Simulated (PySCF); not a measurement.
PySCF input for Al(Me)(SiH3)2 (CH₉AlSi₂), SMILES [CH3][Al]([SiH3])[SiH3], PBE0/def2-TZVP. Geometry optimised at ωB97X-D3(BJ)/def2-SVP. The structure was generated by enumeration; whether it is a known compound was not checked.

```python
import numpy as np
from pyscf import gto, scf, dft, lo
from pyscf.data import radii
from pyscf.prop.polarizability import rks as pol

mol = gto.M(
    atom='''
    Al   -0.34514531   -0.32762224   -0.02802722
    C    -1.81094145   -1.62727972   -0.07042686
    H    -2.33390208   -1.65421434   -1.04049104
    H    -2.56497175   -1.33882006    0.68651738
    H    -1.48647794   -2.65000423    0.18241662
    Si   -0.38829936    1.70205923   -1.39256141
    H     0.78628625    1.73370086   -2.32283904
    H    -0.28871111    2.92341404   -0.53031216
    H    -1.62343192    1.83994108   -2.22682728
    Si    1.58613836   -0.61918242    1.44469495
    H     1.68798986    0.52015022    2.41273724
    H     2.85818689   -0.62701789    0.65257624
    H     1.54782328   -1.88465759    2.24326738
    ''',
    basis='def2-TZVP',
    charge=0,
    spin=0,
    max_memory=1600,
    verbose=4,
)
mf = dft.RKS(mol, xc='pbe0').density_fit(auxbasis='def2-universal-jkfit')
mf.grids.level = 3
mf.conv_tol = 1e-10
mf.max_cycle = 100
mf.kernel()
mf.analyze()

# [left out here: the lines that compute and print the populations, bond orders and multipoles]
```

Log of the run:

```
[...]
MO #129 energy= 1.60752108119959   occ= 0
MO #130 energy= 1.6157916271375    occ= 0
MO #131 energy= 1.65672533045937   occ= 0
MO #132 energy= 1.66363259159552   occ= 0
MO #133 energy= 1.86870267738088   occ= 0
MO #134 energy= 1.87967528529202   occ= 0
MO #135 energy= 1.89501093164165   occ= 0
MO #136 energy= 1.8958332653657    occ= 0
MO #137 energy= 1.89650423467895   occ= 0
MO #138 energy= 1.90865163625839   occ= 0
MO #139 energy= 1.93369957925875   occ= 0
MO #140 energy= 1.93960183865234   occ= 0
MO #141 energy= 1.9627318766331    occ= 0
MO #142 energy= 1.98030621825689   occ= 0
MO #143 energy= 1.99207404660112   occ= 0
MO #144 energy= 2.00163423336486   occ= 0
MO #145 energy= 2.00584789815643   occ= 0
MO #146 energy= 2.01893898999259   occ= 0
MO #147 energy= 2.06470927482388   occ= 0
MO #148 energy= 2.08317324676194   occ= 0
MO #149 energy= 2.10118899433129   occ= 0
MO #150 energy= 2.20494651345992   occ= 0
MO #151 energy= 2.24407292110747   occ= 0
MO #152 energy= 2.29885506743041   occ= 0
MO #153 energy= 2.30981027225658   occ= 0
MO #154 energy= 2.31369711043376   occ= 0
MO #155 energy= 2.36486787436181   occ= 0
MO #156 energy= 2.36692745972979   occ= 0
MO #157 energy= 2.36875883084047   occ= 0
MO #158 energy= 2.38147947587421   occ= 0
MO #159 energy= 2.39668131677886   occ= 0
MO #160 energy= 2.40043073790408   occ= 0
MO #161 energy= 2.55350284523153   occ= 0
MO #162 energy= 2.57935116635715   occ= 0
MO #163 energy= 2.61054336372781   occ= 0
MO #164 energy= 2.62606395919827   occ= 0
MO #165 energy= 2.68382266843405   occ= 0
MO #166 energy= 2.70583166539272   occ= 0
MO #167 energy= 2.8279093218164    occ= 0
MO #168 energy= 2.85671064058168   occ= 0
MO #169 energy= 2.86465149660459   occ= 0
MO #170 energy= 2.86917611468583   occ= 0
MO #171 energy= 2.87935706481897   occ= 0
MO #172 energy= 3.16888602390563   occ= 0
MO #173 energy= 3.17907658620857   occ= 0
MO #174 energy= 3.19217077245908   occ= 0
MO #175 energy= 3.25775642259576   occ= 0
MO #176 energy= 3.29620226927432   occ= 0
MO #177 energy= 3.32520605748277   occ= 0
MO #178 energy= 3.54227225327712   occ= 0
MO #179 energy= 3.58397709926446   occ= 0
MO #180 energy= 3.58764951919911   occ= 0
MO #181 energy= 4.23324563816714   occ= 0
MO #182 energy= 4.25183427084646   occ= 0
MO #183 energy= 4.34408275438307   occ= 0
MO #184 energy= 6.20927416607188   occ= 0
MO #185 energy= 6.21740087295185   occ= 0
MO #186 energy= 6.23065153250548   occ= 0
MO #187 energy= 6.26948876519214   occ= 0
MO #188 energy= 6.29716555761284   occ= 0
MO #189 energy= 6.31384498432199   occ= 0
MO #190 energy= 7.74081019500427   occ= 0
MO #191 energy= 9.27182694519347   occ= 0
MO #192 energy= 9.57704005794606   occ= 0
MO #193 energy= 9.62923004247277   occ= 0
MO #194 energy= 10.5126814426973   occ= 0
MO #195 energy= 10.53390066553     occ= 0
MO #196 energy= 22.2338385694908   occ= 0
 ** Mulliken pop on meta-lowdin orthogonal AOs  **
 ** Mulliken pop  **
pop of  0 Al 1s           1.99998
pop of  0 Al 2s           1.99964
pop of  0 Al 3s           1.00507
pop of  0 Al 4s           0.00358
pop of  0 Al 5s           0.00023
pop of  0 Al 2px          1.99985
pop of  0 Al 2py          1.99985
pop of  0 Al 2pz          1.99982
pop of  0 Al 3px          0.53030
pop of  0 Al 3py          0.53900
pop of  0 Al 3pz          0.38441
pop of  0 Al 4px          0.00544
pop of  0 Al 4py          0.00550
pop of  0 Al 4pz          0.00441
pop of  0 Al 5px          0.00073
pop of  0 Al 5py          0.00079
pop of  0 Al 5pz          0.00080
pop of  0 Al 6px          0.00011
pop of  0 Al 6py          0.00010
pop of  0 Al 6pz          0.00004
pop of  0 Al 3dxy         0.00213
pop of  0 Al 3dyz         0.00316
pop of  0 Al 3dz^2        0.00071
pop of  0 Al 3dxz         0.00366
pop of  0 Al 3dx2-y2      0.00409
pop of  0 Al 4dxy         0.00124
pop of  0 Al 4dyz         0.00055
pop of  0 Al 4dz^2        0.00077
pop of  0 Al 4dxz         0.00058
pop of  0 Al 4dx2-y2      0.00094
pop of  0 Al 4f-3         0.00028
pop of  0 Al 4f-2         0.00010
pop of  0 Al 4f-1         0.00013
pop of  0 Al 4f+0         0.00019
pop of  0 Al 4f+1         0.00016
pop of  0 Al 4f+2         0.00093
pop of  0 Al 4f+3         0.00018
pop of  1 C 1s            1.99990
pop of  1 C 2s            1.09063
pop of  1 C 3s            0.00103
pop of  1 C 4s            0.00306
pop of  1 C 5s            0.00024
pop of  1 C 2px           1.22324
pop of  1 C 2py           1.19209
pop of  1 C 2pz           1.12293
pop of  1 C 3px           0.00192
pop of  1 C 3py           0.00164
pop of  1 C 3pz           0.00101
pop of  1 C 4px           0.00020
pop of  1 C 4py           0.00024
pop of  1 C 4pz           0.00027
pop of  1 C 3dxy          0.00053
pop of  1 C 3dyz          0.00049
pop of  1 C 3dz^2         0.00067
pop of  1 C 3dxz          0.00070
pop of  1 C 3dx2-y2       0.00022
pop of  1 C 4dxy          0.00008
pop of  1 C 4dyz          0.00011
pop of  1 C 4dz^2         0.00010
pop of  1 C 4dxz          0.00042
pop of  1 C 4dx2-y2       0.00048
pop of  1 C 4f-3          0.00030
pop of  1 C 4f-2          0.00013
pop of  1 C 4f-1          0.00004
pop of  1 C 4f+0          0.00022
pop of  1 C 4f+1          0.00081
pop of  1 C 4f+2          0.00002
pop of  1 C 4f+3          0.00030
pop of  2 H 1s            0.86368
pop of  2 H 2s            0.00402
pop of  2 H 3s            0.00203
pop of  2 H 2px           0.00028
pop of  2 H 2py           0.00010
pop of  2 H 2pz           0.00048
pop of  3 H 1s            0.85909
pop of  3 H 2s            0.00349
pop of  3 H 3s            0.00190
pop of  3 H 2px           0.00046
pop of  3 H 2py           0.00019
pop of  3 H 2pz           0.00029
pop of  4 H 1s            0.86370
pop of  4 H 2s            0.00402
pop of  4 H 3s            0.00203
pop of  4 H 2px           0.00023
pop of  4 H 2py           0.00058
pop of  4 H 2pz           0.00006
pop of  5 Si 1s           1.99999
pop of  5 Si 2s           1.99972
pop of  5 Si 3s           1.12974
pop of  5 Si 4s           0.00188
pop of  5 Si 5s           0.00018
pop of  5 Si 2px          1.99988
pop of  5 Si 2py          1.99988
pop of  5 Si 2pz          1.99988
pop of  5 Si 3px          0.85493
pop of  5 Si 3py          0.98076
pop of  5 Si 3pz          0.90944
pop of  5 Si 4px          0.00690
pop of  5 Si 4py          0.00527
pop of  5 Si 4pz          0.00588
pop of  5 Si 5px          0.00034
pop of  5 Si 5py          0.00014
pop of  5 Si 5pz          0.00021
pop of  5 Si 6px          0.00003
pop of  5 Si 6py          0.00002
pop of  5 Si 6pz          0.00003
pop of  5 Si 3dxy         0.00030
pop of  5 Si 3dyz         0.00757
pop of  5 Si 3dz^2        0.00046
pop of  5 Si 3dxz         0.00701
pop of  5 Si 3dx2-y2      0.00750
pop of  5 Si 4dxy         0.00048
pop of  5 Si 4dyz         0.00112
pop of  5 Si 4dz^2        0.00022
pop of  5 Si 4dxz         0.00236
pop of  5 Si 4dx2-y2      0.00157
pop of  5 Si 4f-3         0.00003
pop of  5 Si 4f-2         0.00004
pop of  5 Si 4f-1         0.00007
pop of  5 Si 4f+0         0.00004
pop of  5 Si 4f+1         0.00001
pop of  5 Si 4f+2         0.00168
pop of  5 Si 4f+3         0.00011
pop of  6 H 1s            1.05806
pop of  6 H 2s            0.00287
pop of  6 H 3s            0.00047
pop of  6 H 2px           0.00183
pop of  6 H 2py           0.00001
pop of  6 H 2pz           0.00119
pop of  7 H 1s            1.05827
pop of  7 H 2s            0.00289
pop of  7 H 3s            0.00047
pop of  7 H 2px           0.00003
pop of  7 H 2py           0.00209
pop of  7 H 2pz           0.00093
pop of  8 H 1s            1.06371
pop of  8 H 2s            0.00291
pop of  8 H 3s            0.00045
pop of  8 H 2px           0.00205
pop of  8 H 2py           0.00005
pop of  8 H 2pz           0.00098
pop of  9 Si 1s           1.99999
pop of  9 Si 2s           1.99972
pop of  9 Si 3s           1.12977
pop of  9 Si 4s           0.00188
pop of  9 Si 5s           0.00018
pop of  9 Si 2px          1.99988
pop of  9 Si 2py          1.99988
pop of  9 Si 2pz          1.99988
pop of  9 Si 3px          0.97114
pop of  9 Si 3py          0.85623
pop of  9 Si 3pz          0.91776
pop of  9 Si 4px          0.00538
pop of  9 Si 4py          0.00686
pop of  9 Si 4pz          0.00580
pop of  9 Si 5px          0.00015
pop of  9 Si 5py          0.00034
pop of  9 Si 5pz          0.00019
pop of  9 Si 6px          0.00002
pop of  9 Si 6py          0.00003
pop of  9 Si 6pz          0.00003
pop of  9 Si 3dxy         0.00062
pop of  9 Si 3dyz         0.00682
pop of  9 Si 3dz^2        0.00037
pop of  9 Si 3dxz         0.00774
pop of  9 Si 3dx2-y2      0.00728
pop of  9 Si 4dxy         0.00033
pop of  9 Si 4dyz         0.00243
pop of  9 Si 4dz^2        0.00030
pop of  9 Si 4dxz         0.00093
pop of  9 Si 4dx2-y2      0.00175
pop of  9 Si 4f-3         0.00011
pop of  9 Si 4f-2         0.00007
pop of  9 Si 4f-1         0.00003
pop of  9 Si 4f+0         0.00006
pop of  9 Si 4f+1         0.00006
pop of  9 Si 4f+2         0.00165
pop of  9 Si 4f+3         0.00002
pop of  10 H 1s           1.05812
pop of  10 H 2s           0.00289
pop of  10 H 3s           0.00047
pop of  10 H 2px          0.00003
pop of  10 H 2py          0.00171
pop of  10 H 2pz          0.00130
pop of  11 H 1s           1.05822
pop of  11 H 2s           0.00287
pop of  11 H 3s           0.00046
pop of  11 H 2px          0.00225
pop of  11 H 2py          0.00001
pop of  11 H 2pz          0.00077
pop of  12 H 1s           1.06376
pop of  12 H 2s           0.00290
pop of  12 H 3s           0.00045
pop of  12 H 2px          0.00001
pop of  12 H 2py          0.00216
pop of  12 H 2pz          0.00090
 [note: PySCF takes these on meta-Lowdin orbitals]
 ** Mulliken atomic charges  **
charge of    0Al =      0.50056
charge of    1C =     -0.64404
charge of    2H =      0.12941
charge of    3H =      0.13457
charge of    4H =      0.12938
charge of    5Si =      0.07434
charge of    6H =     -0.06442
charge of    7H =     -0.06467
charge of    8H =     -0.07015
charge of    9Si =      0.07432
charge of   10H =     -0.06451
charge of   11H =     -0.06459
charge of   12H =     -0.07020
Dipole moment(X, Y, Z, Debye): -0.95968, -0.87537, -0.05097
Mulliken charges [ 0.5143 -0.6046  0.1497  0.1434  0.1498 -0.1309 -0.0149 -0.0141 -0.0165
 -0.1308 -0.0143 -0.0148 -0.0165] spin [0. 0. 0. 0. 0. 0. 0. 0. 0. 0. 0. 0. 0.]
lowdin charges [ 0.0869 -0.509   0.1386  0.1459  0.1386  0.0657 -0.0202 -0.0204 -0.0256
  0.0657 -0.0203 -0.0204 -0.0256] spin [0. 0. 0. 0. 0. 0. 0. 0. 0. 0. 0. 0. 0.]
meta_lowdin charges [ 0.5006 -0.644   0.1294  0.1346  0.1294  0.0743 -0.0644 -0.0647 -0.0701
  0.0743 -0.0645 -0.0646 -0.0702] spin [0. 0. 0. 0. 0. 0. 0. 0. 0. 0. 0. 0. 0.]
IAO charges [ 0.6265 -0.8028  0.1576  0.1621  0.1576  0.1288 -0.0912 -0.0915 -0.0966
  0.1288 -0.0913 -0.0914 -0.0967] spin [0. 0. 0. 0. 0. 0. 0. 0. 0. 0. 0. 0. 0.]
bond order Al1-C2: Mayer 0.993, Wiberg (Lowdin) 1.198
bond order Al1-H3: Mayer 0.015, Wiberg (Lowdin) 0.108
bond order C2-H3: Mayer 0.941, Wiberg (Lowdin) 0.891
bond order Al1-H4: Mayer 0.035, Wiberg (Lowdin) 0.121
bond order C2-H4: Mayer 0.930, Wiberg (Lowdin) 0.879
bond order Al1-H5: Mayer 0.015, Wiberg (Lowdin) 0.108
bond order C2-H5: Mayer 0.941, Wiberg (Lowdin) 0.891
bond order Al1-Si6: Mayer 0.902, Wiberg (Lowdin) 1.114
bond order Si6-H7: Mayer 0.939, Wiberg (Lowdin) 0.944
bond order Si6-H8: Mayer 0.940, Wiberg (Lowdin) 0.944
bond order Si6-H9: Mayer 0.943, Wiberg (Lowdin) 0.949
bond order Al1-Si10: Mayer 0.902, Wiberg (Lowdin) 1.114
bond order Si10-H11: Mayer 0.939, Wiberg (Lowdin) 0.944
bond order Si10-H12: Mayer 0.939, Wiberg (Lowdin) 0.944
bond order Si10-H13: Mayer 0.943, Wiberg (Lowdin) 0.949
dipole / D [-0.9597 -0.8754 -0.051 ] traceless quadrupole (Buckingham) / D A [[-0.123  -0.1785 -4.6961]
 [-0.1785 -0.6206  5.0669]
 [-4.6961  5.0669  0.7435]]
ESP charges [ 0.749  -0.7531  0.1572  0.1616  0.1582 -0.2095 -0.0103 -0.011  -0.006
 -0.2041 -0.0138 -0.0119 -0.0063]
Isotropic polarizability 106.353090975
Polarizability anisotropy 4.45329701163
 [note: this figure uses only the diagonal elements of the tensor in the input frame; the off-diagonal elements are large here (xz 14.5, yz -16.3 bohr^3), so the true, rotation-invariant anisotropy is much larger]
```

The calculation finished and met its thresholds.
